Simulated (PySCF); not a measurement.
Worked example for 1,2,3-butatriene: ionisation energy to the radical cation

Structure: `C=C=C=C` (C4H4).

These are calculated values, ωB97X-D3(BJ)/ma-def2-TZVP in PySCF (grid level 2) at geometries from PBE0-D3(BJ)/ma-def2-SVP. Zero-point energies come from unscaled PBE0-D3(BJ)/ma-def2-SVP harmonic frequencies.

| state | structure | E / Eh |
| --- | --- | --- |
| parent | parent | -154.848634 |
| radical cation | parent | -154.509308 |
| radical cation | radical cation | -154.519563 |
| parent | radical cation | -154.830587 |

Zero-point energy of the radical cation less that of the parent: -0.053 eV. 1 Eh = 27.2114 eV.

Question: Work out the vertical and adiabatic ionisation energy.

Answer: Vertical: (-154.509308) − (-154.848634) = 0.339326 Eh = 9.23 eV. Adiabatic: 0.329071 Eh = 8.954 eV, and 8.90 eV with zero-point energy.

Question: And the inner reorganisation energy of self-exchange?

Answer: The radical cation relaxes by 279.1 meV and the parent by 491.1 meV, so λ = 770 meV.

---

## Worked example for dimethyl disulfide: ionisation energy to the radical cation

Structure: `CSSC` (C2H6S2).

Level of theory: ωB97X-D3(BJ)/ma-def2-TZVP single points in PySCF, grid level 2; every species was optimised with PBE0-D3(BJ)/def2-SVP. Zero-point energies come from unscaled PBE0-D3(BJ)/def2-SVP harmonic frequencies.

```
         state       structure       E / Eh
        parent          parent  -876.344715
radical cation          parent  -876.012044
radical cation  radical cation  -876.041478
        parent  radical cation  -876.324184
```

Zero-point energy of the radical cation less that of the parent: -0.004 eV. 1 Eh = 27.2114 eV.

Q: Work out the vertical and adiabatic ionisation energy.

A: Vertical: (-876.012044) − (-876.344715) = 0.332671 Eh = 9.05 eV. Adiabatic: 0.303237 Eh = 8.252 eV, and 8.25 eV with zero-point energy.

Q: And the inner reorganisation energy of self-exchange?

A: The radical cation relaxes by 801.0 meV and the parent by 558.7 meV, so λ = 1360 meV.

---

Worked example for trimethyl phosphate: ionisation energy to the radical cation

Structure: `COP(=O)(OC)OC` (C3H9O4P).

Level of theory: ωB97X-D3(BJ)/ma-def2-TZVP single points in PySCF, grid level 2; every species was optimised with PBE0-D3(BJ)/def2-SVP. Zero-point energies come from unscaled PBE0-D3(BJ)/def2-SVP harmonic frequencies.

```csv
state,structure,E / Eh
parent,parent,-762.412111
radical cation,parent,-762.011240
radical cation,radical cation,-762.051433
parent,radical cation,-762.375523
```

Zero-point energy of the radical cation less that of the parent: -0.049 eV. 1 Eh = 27.2114 eV.

Q: Work out the vertical and adiabatic ionisation energy.

A: Vertical: (-762.011240) − (-762.412111) = 0.400871 Eh = 10.91 eV. Adiabatic: 0.360678 Eh = 9.815 eV, and 9.77 eV with zero-point energy.

Q: And the inner reorganisation energy of self-exchange?

A: The radical cation relaxes by 1093.7 meV and the parent by 995.6 meV, so λ = 2089 meV.

Run times: 15 timed runs behind this (inputs of 8 to 17 atoms) took 3.7 s to 66 min of wall time each (median 30 s), on one thread of various Arm Neoverse and Intel Xeon processors. The hosts were shared with other jobs, which can slow a run.
